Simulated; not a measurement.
C2H5ClO2Si can be A, `CO[Si]1(Cl)CO1`, or B, `O/C=C(\O)[SiH2]Cl`.

Gas-phase electronic energies from the program, PBE0-D4/def2-TZVP geometries. CBS: MP2 limit from def2 TZ/QZ plus the TZ coupled-cluster correction, frozen cores. Functionals use def2-TZVPP. B3LYP here is the variant with VWN-RPA as its local correlation; programs differ in this. One conformer a species, not always the lowest.

A:

```xyz
11

C    -1.043    0.381    1.794
O    -0.159   -0.239    0.883
Si    0.165    0.074   -0.659
Cl   -1.353    1.143   -1.486
C     1.310   -0.886   -1.632
O     1.672    0.496   -1.114
H    -1.890    0.841    1.281
H    -1.411   -0.382    2.479
H    -0.511    1.146    2.365
H     1.937   -1.657   -1.192
H     1.282   -0.918   -2.718
```

B:

Z-matrix (Å, degrees):
```
Si
Cl 1 2.071
C 1 1.837 2 107.0
H 1 1.482 2 104.9 3 -121.2
H 1 1.480 2 109.9 3 119.0
C 3 1.339 1 122.4 2 132.6
O 3 1.386 1 121.3 2 -52.1
O 6 1.341 3 123.8 1 177.3
H 6 1.082 3 122.4 1 -2.0
H 7 0.962 3 109.2 1 38.6
H 8 0.968 6 107.2 3 1.3
```

(1) Which is lower in electronic energy at CCSD(T)/CBS, and by how much? (An estimate is asked.)

(2) Give E(B) − E(A) in kcal/mol with ωB97M-V, r2SCAN-D4, B3LYP, B2PLYP, B3LYP-D4, PBE-D4, CCSD/def2-TZVPP. (Estimate.)

Largest T1 diagnostic: 0.012.

Answers

(1) The calculation gave: A, by 31.0 kcal/mol.

(2) Computed: ωB97M-V 31.0, r2SCAN-D4 30.8, B3LYP 29.1, B2PLYP 31.1, B3LYP-D4 29.2, PBE-D4 26.6, CCSD/def2-TZVPP 31.8. None reverses the order clearly.

From PBE to PBE0 (25 % exact exchange), in def2-TZVPP and without D4, E(B) − E(A) moves by +2.0 kcal/mol.

Wall times of runs on species here (11 atoms): PBE-D4/def2-TZVPP single point (2 runs), 3.1 to 3.6 s each; r2SCAN-D4/def2-TZVPP single point (2 runs), 6 to 7.5 s each; wB97M-V/def2-TZVPP single point (2 runs), 15 to 17 s each; CCSD(T)/def2-TZVPP single point (2 runs), 5.2 to 6.2 min each. They ran on 4 threads of Arm Neoverse V1. The hosts were shared, so the times are rough. The program was a development build.
